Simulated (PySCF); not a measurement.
Positional isomers: trisilane methoxy+trifluoromethyl. All species are isolated molecules in the gas phase. One relaxed conformer stands for each flexible species; it need not be the lowest. Strings in code marks are SMILES.

Quantity: electronic energy of isomers of C2H9F3OSi3 relative to `CO[Si@@H]([SiH2][SiH3])C(F)(F)F` (C–O–Si–Si torsion -180°, O–Si–Si–Si torsion 65°), in kcal/mol.

Level 1: B3LYP-D3(BJ)/def2-TZVP // B3LYP-D3(BJ)/def2-SVP (PySCF)
Level 2: B3LYP/6-31G* // B3LYP-D3(BJ)/def2-SVP (PySCF)
Level 3: frozen-core MP2/6-31G* // B3LYP-D3(BJ)/def2-SVP (PySCF)
Level 4: HF/6-31G* // B3LYP-D3(BJ)/def2-SVP (PySCF)

```tsv
species	level 1	level 2	level 3	level 4
`CO[Si]([SiH3])([SiH3])C(F)(F)F` (C–O–Si–Si torsion 175°)	1.82	1.76	1.78	2.79
`CO[SiH2][SiH2][SiH2]C(F)(F)F`	2.48	3.02	2.90	2.90
`CO[SiH2][Si@@H]([SiH3])C(F)(F)F` (C–O–Si–Si torsion -177°, O–Si–Si–Si torsion 25°)	2.26	2.76	2.70	2.15
`CO[Si@@H]([SiH3])[SiH2]C(F)(F)F` (C–O–Si–Si torsion 63°, Si–Si–Si–C torsion -44°)	3.89	4.15	4.85	4.47
```
